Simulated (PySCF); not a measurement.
Predicted microwave data (PBE0/pcSseg-1 in PySCF (dipole) on a GFN2-xTB geometry, gas phase) for one isomer of C5H14N2:

```
Rotational constants : A = 5192, B = 1206, C = 1138 MHz
Dipole components    : |μa| = 1.28 D, |μb| = 0.93 D, |μc| = 1.17 D
Inertial defect      : -72.52 u·Å²
κ                    : -0.97
```

Question: Which candidate fits, each taken in the one conformer that was computed?
A. `[CH3:1][CH2:2][NH:3][CH2:4][CH2:5][NH:6][CH3:7]` with C1–C2–N3–C4 173°, C2–N3–C4–C5 76°, N3–C4–C5–N6 52°, C4–C5–N6–C7 73°
B. `[CH3:1][N:2]([CH3:3])[CH2:4][CH2:5][CH2:6][NH2:7]` with C1–N2–C4–C5 70°, N2–C4–C5–C6 168°, C4–C5–C6–N7 173°, C5–C6–N7–H 61° and 180° (N,N-dimethyl-1,3-propanediamine)
C. `[CH3:1][CH2:2][CH2:3][NH:4][NH:5][CH2:6][CH3:7]` with C1–C2–C3–N4 71°, C2–C3–N4–N5 164°, C3–N4–N5–C6 84°, N4–N5–C6–C7 175°
D. `[CH3:1][CH2:2][N:3]([NH2:4])[CH:5]([CH3:6])[CH3:7]` with C1–C2–N3–N4 165°, C2–N3–N4–H 44° and -75°, C2–N3–C5–C6 -73°
E. `[CH3:1][NH:2][NH:3][C:4]([CH3:5])([CH3:6])[CH3:7]` with C1–N2–N3–C4 152°
F. `[CH3:1][CH:2]([CH3:3])[CH2:4][N:5]([CH3:6])[NH2:7]` with C1–C2–C4–N5 -57°, C2–C4–N5–C6 -79°, C4–N5–N7–H -162° and 79°

Answer: A. It is CCNCCNC, a near-prolate asymmetric top, point group C1. The candidates at the same level (rigid rotor, commonest isotopes):

| SMILES | A (MHz) | B (MHz) | C (MHz) | μa (D) | μb (D) | μc (D) | Δ (u·Å²) | point group | rotor |
| --- | --- | --- | --- | --- | --- | --- | --- | --- | --- |
| CN(C)CCCN | 6805 | 1048 | 956.3 | 0.10 | 1.14 | 0.15 | -28.11 | C1 | near-prolate asymmetric top |
| CCN(N)C(C)C | 3349 | 1856 | 1668 | 1.25 | 0.22 | 1.02 | -120.26 | C1 | asymmetric top |
| CCCNNCC | 8027 | 952.8 | 932.6 | 0.52 | 1.39 | 0.11 | -51.44 | C1 | near-prolate asymmetric top |
| CCNCCNC | 5192 | 1206 | 1138 | 1.28 | 0.93 | 1.17 | -72.52 | C1 | near-prolate asymmetric top |
| CC(C)CN(C)N | 4402 | 1427 | 1414 | 1.05 | 0.79 | 1.12 | -111.56 | C1 | near-prolate asymmetric top |
| CNNC(C)(C)C | 4176 | 1588 | 1562 | 0.24 | 0.79 | 1.31 | -115.62 | C1 | near-prolate asymmetric top |

`CN(C)CCCN` has A 31 % too high; `CCCNNCC` has A 55 % too high; `CNNC(C)(C)C` has C 37 % too high; `CCN(N)C(C)C` has B 54 % too high; `CC(C)CN(C)N` has C 24 % too high. No structure here is proved a minimum.

Cost: 6 timed runs behind this (PBE0/pcSseg-1 NMR shielding; inputs of 21 atoms) took 34 s to 1.7 min of wall time each (median 69 s), on one thread of Arm Neoverse N1 (where recorded). Some hosts were shared with other jobs.
